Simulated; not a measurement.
`[CH3][GeH]([F])[NH]C(C)(C)C`, charge 0, multiplicity 1.

(1) Give a relaxed structure at PBE0-D4/def2-TZVP (the Gaussian-basis code of the program). (An estimate is asked.)

Results:

(1) Computed: 
Z-matrix (Å, degrees):
```
C
Ge 1 1.934
H 1 1.091 2 109.9
H 1 1.090 2 109.8 3 -119.3
H 1 1.091 2 110.5 3 120.5
N 2 1.813 1 108.9 3 -56.6
F 2 1.762 1 106.3 3 62.3
H 2 1.533 1 116.0 3 176.6
C 6 1.465 2 125.9 1 169.1
H 6 1.012 2 112.7 1 27.4
C 9 1.529 6 110.8 2 -81.7
C 9 1.526 6 107.8 2 158.1
C 9 1.522 6 109.3 2 39.1
H 11 1.092 9 110.4 6 59.9
H 11 1.094 9 111.2 6 -179.3
H 11 1.094 9 110.5 6 -59.6
H 12 1.092 9 110.5 6 -60.1
H 12 1.093 9 111.0 6 179.1
H 12 1.094 9 110.6 6 59.6
H 13 1.092 9 110.9 6 56.0
H 13 1.092 9 110.0 6 175.9
H 13 1.094 9 111.4 6 -65.1
```
This is one stationary point; other conformers may exist.

Wall-clock time of a run on this molecule (22 atoms): PBE0-D4/def2-TZVP relaxation, 15 s. It ran on one NVIDIA H100 GPU, with 6 threads (processor not recorded). The GPU was shared, and the program was a development build.
